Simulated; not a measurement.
Species: Ti2+. Configuration: [Ne] 3s1.5 3p6 3d2 4p0.5 (fractional occupations, a model configuration). All-electron calculation, scalar-relativistic Kohn-Sham, PBE, spin-polarised, spherical densities, finite nucleus; open shells are filled with parallel spins first; Fermi nuclear charge, rms radius 3.5921 fm. Program: a radial shooting solver on a logarithmic mesh with Libxc functionals.

Normalised radial functions P(r) = r R(r), r in bohr:

```
   r/bohr * 3d down (the largest magnitude, 0.837, reaches the edge; | marks zero)
 0.002277 *
 0.002608 *
 0.002988 *
 0.003396 *
 0.003891 *
 0.004458 *
 0.005108 *
 0.005805 *
 0.006651 *
  0.00762 *
  0.00873 *
     0.01 *
  0.01137 *
  0.01302 *
  0.01492 *
  0.01709 *
  0.01943 *
  0.02226 *
   0.0255 *
  0.02922 *
  0.03347 *
  0.03804 *
  0.04359 *
  0.04994 *
  0.05721 |*
  0.06502 |*
   0.0745 |*
  0.08535 | *
  0.09778 | *
    0.112 |  *
   0.1273 |   *
   0.1459 |    *
   0.1671 |      *
   0.1915 |         *
   0.2176 |           *
   0.2493 |              *
   0.2856 |                  *
   0.3273 |                       *
   0.3749 |                            *
   0.4261 |                                 *
   0.4882 |                                      *
   0.5593 |                                           *
   0.6408 |                                               *
   0.7283 |                                                   *
   0.8344 |                                                     *
    0.956 |                                                      *
    1.095 |                                                     *
    1.255 |                                                  *
    1.426 |                                               *
    1.634 |                                         *
    1.872 |                                   *
    2.145 |                             *
    2.438 |                       *
    2.793 |                 *
    3.199 |            *
    3.666 |       *
      4.2 |    *
    4.773 |  *
    5.468 |*
    6.265 |*
    7.178 *
    8.158 *
    9.346 *
    10.71 *
```

3d down (empty): eigenvalue -21.747 eV, 0 radial nodes, <r> = 1.36 bohr, 90 % of the charge inside 2.29 bohr.

The run behind this took 0.21 s of wall time on one thread (processor not recorded).
